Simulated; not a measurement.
`[F][In]([F])[Cl]` + acetylene → `C#[C][In]([F])[Cl]` + H–F  (formal exchange of groups at the In–F bond)

Isolated molecules relaxed with PBE0-D4/def2-TZVP; ΔE leaves out vibrations. CCSD(T)/CBS adds triple-zeta CCSD(T) − MP2 to the extrapolated MP2 energy (def2 sets, frozen cores). This one scheme is used for every species. Functionals use def2-TZVPP. def2 core potentials past Kr. For In outer-core shells are correlated without core-valence functions, which leaves a few kJ/mol of doubt a bond.

```json
{"level": "BLYP-D4", "ΔE (kJ/mol)": "29.7", "difference from CCSD(T)/CBS": "19.0"}
{"level": "PBE0-D4", "ΔE (kJ/mol)": "12.2", "difference from CCSD(T)/CBS": "1.5"}
{"level": "r2SCAN0-D4", "ΔE (kJ/mol)": "14.2", "difference from CCSD(T)/CBS": "3.5"}
{"level": "revPBE", "ΔE (kJ/mol)": "25.4", "difference from CCSD(T)/CBS": "14.7"}
{"level": "r2SCAN", "ΔE (kJ/mol)": "23.6", "difference from CCSD(T)/CBS": "12.9"}
{"level": "r2SCANh", "ΔE (kJ/mol)": "20.0", "difference from CCSD(T)/CBS": "9.3"}
{"level": "r2SCAN0", "ΔE (kJ/mol)": "15.2", "difference from CCSD(T)/CBS": "4.5"}
{"level": "LC-ωPBE", "ΔE (kJ/mol)": "21.8", "difference from CCSD(T)/CBS": "11.1"}
{"level": "HF/def2-SVP", "ΔE (kJ/mol)": "23.2", "difference from CCSD(T)/CBS": "12.5"}
{"level": "CCSD/def2-SVP", "ΔE (kJ/mol)": "24.4", "difference from CCSD(T)/CBS": "13.7"}
{"level": "CCSD(T)/def2-SVP", "ΔE (kJ/mol)": "23.0", "difference from CCSD(T)/CBS": "12.3"}
{"level": "MP2/def2-TZVPP", "ΔE (kJ/mol)": "-1.4", "difference from CCSD(T)/CBS": "-12.1"}
{"level": "SCS-MP2/def2-TZVPP", "ΔE (kJ/mol)": "5.4", "difference from CCSD(T)/CBS": "-5.3"}
{"level": "MP2/def2-QZVPP", "ΔE (kJ/mol)": "3.6", "difference from CCSD(T)/CBS": "-7.1"}
{"level": "HF/CBS(def2)", "ΔE (kJ/mol)": "25.1", "difference from CCSD(T)/CBS": "14.4"}
{"level": "CCSD/CBS(def2)", "ΔE (kJ/mol)": "12.0", "difference from CCSD(T)/CBS": "1.3"}
{"level": "CCSD(T)/CBS", "ΔE (kJ/mol)": "10.7", "difference from CCSD(T)/CBS": "0"}
```

Question: What do rigid-rotor, harmonic-oscillator terms from PBE0-D4/def2-TZVP frequencies (298.15 K, 1 bar) make of the CCSD(T)/CBS value? (An estimate is asked.)

Answer: the program gave: ΔZPE = -2.6 kJ/mol, ΔH = +10.9 kJ/mol, ΔS = 10 J/(mol·K), ΔG = +7.9 kJ/mol.

Largest T1 diagnostic among the species: 0.016.

Leaving LDA and LC-ωPBE aside and taking each functional with its dispersion term where it has one, the values, not all of them listed here, spread over 23.4 kJ/mol, from PBE-QIDH to BLYP-D4. LDA lies −11.4 kJ/mol from PBE without D4. In def2-TZVPP, CCSD(T) changes the Hartree–Fock value by −18.0 kJ/mol (the triples alone add −1.3 kJ/mol) and MP2 changes it by −23.1 kJ/mol. The D4 term adds −4.5 kJ/mol with B3LYP and −2.5 kJ/mol with PBE0; it sums over pairs of atoms, weighted by their polarisabilities, and B3LYP, whose exchange is more repulsive, gets the larger term.

B3LYP here is the variant with VWN-RPA as its local correlation; programs differ in this.

CCSD(T)/CBS has its own doubt, a few kJ/mol and more with outer-core shells, so smaller differences from it don't rank the levels.

Wall times of runs on species here (2 to 6 atoms): BLYP-D4/def2-TZVPP single point (4 runs), 0.15 to 1.8 s each on 2 to 4 threads; CCSD(T)/def2-SVP single point (4 runs), 0.15 to 4.3 s each on 2 to 4 threads; LC-wPBE/def2-TZVPP single point, 2.1 s on 4 threads; CCSD(T)/def2-QZVPP single point (2 runs), 0.75 to 10 s each on 2 threads; MP2/def2-QZVPP single point (2 runs), 6.5 to 11 s each on 2 to 4 threads; PBE0-D4/def2-TZVP vibrational analysis (4 runs), 1.2 to 89 s each on 2 to 4 threads. The processor wasn't recorded. The program was a development build.
